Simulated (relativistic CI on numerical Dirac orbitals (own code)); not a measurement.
# Pu LXXI: q coefficients

Method of calculation: Dirac-Coulomb-Breit CI, KLI orbitals optimised for each configuration, derivatives by finite differences, unscaled Slater integrals, QED left out (own radial code, finite nucleus).

Configuration list (outside the closed core [Ne]): 3s2 3p6 3d6, 3s2 3p5 3d7, 3s2 3p4 3d8, 3s 3p6 3d7, 3p6 3d8, 3s 3p5 3d8, 3s2 3p6 3d5 4s, 3s2 3p6 3d5 4p. Levels of other configurations are missing.

With x = (α/α₀)² − 1 an excitation energy changes as ω = ω₀ + qx; K = 2q/ω₀ is the relative enhancement. Terms are leading LS components, so labels can repeat.

Lowest level 3s2 3p6 3d6 3F_4.

| Level | ω₀ (cm⁻¹) | q (cm⁻¹) | K |
| --- | --- | --- | --- |
| 3s2 3p6 3d6 3P_2 | 95565 | 19390 | 0.406 |
| 3s2 3p6 3d6 3P_0 | 323192 | 58500 | 0.362 |
| 3s2 3p6 3d6 5D_4 | 1682465 | 1.806e+06 | 2.15 |
| 3s2 3p6 3d6 5D_3 | 1683158 | 1.826e+06 | 2.17 |
| 3s2 3p6 3d6 5D_1 | 1741454 | 1.838e+06 | 2.11 |
| 3s2 3p6 3d6 3H_6 | 1757536 | 1.77e+06 | 2.01 |
| 3s2 3p6 3d6 3G_5 | 1763767 | 1.786e+06 | 2.02 |
| 3s2 3p6 3d6 3F_2 | 1853131 | 1.816e+06 | 1.96 |
| 3s2 3p6 3d6 3D_3 | 1869369 | 1.81e+06 | 1.94 |
| 3s2 3p6 3d6 3P_0 | 1963304 | 1.81e+06 | 1.84 |
| 3s2 3p6 3d6 1G_4 | 2028689 | 1.817e+06 | 1.79 |
| 3s2 3p6 3d6 3P_1 | 2049349 | 1.848e+06 | 1.8 |
| 3s2 3p6 3d6 3F_3 | 2052058 | 1.822e+06 | 1.78 |
| 3s2 3p6 3d6 1D_2 | 2054357 | 1.843e+06 | 1.79 |
| 3s2 3p6 3d6 5D_2 | 3417542 | 3.647e+06 | 2.13 |
| 3s2 3p6 3d6 5D_0 | 3445572 | 3.647e+06 | 2.12 |
| 3s2 3p6 3d6 3H_4 | 3469019 | 3.616e+06 | 2.08 |
| 3s2 3p6 3d6 5D_3 | 3505727 | 3.625e+06 | 2.07 |
| 3s2 3p6 3d6 3H_5 | 3513296 | 3.603e+06 | 2.05 |
| 3s2 3p6 3d6 1I_6 | 3539466 | 3.58e+06 | 2.02 |
| 3s2 3p6 3d6 3F_3 | 3601313 | 3.628e+06 | 2.01 |
| 3s2 3p6 3d6 3D_1 | 3616798 | 3.628e+06 | 2.01 |
| 3s2 3p6 3d6 1G_4 | 3629780 | 3.601e+06 | 1.98 |

At this charge energies of transitions that change n are usually good to better than 1 %, and those within a shell (Δn = 0) to a few per cent.
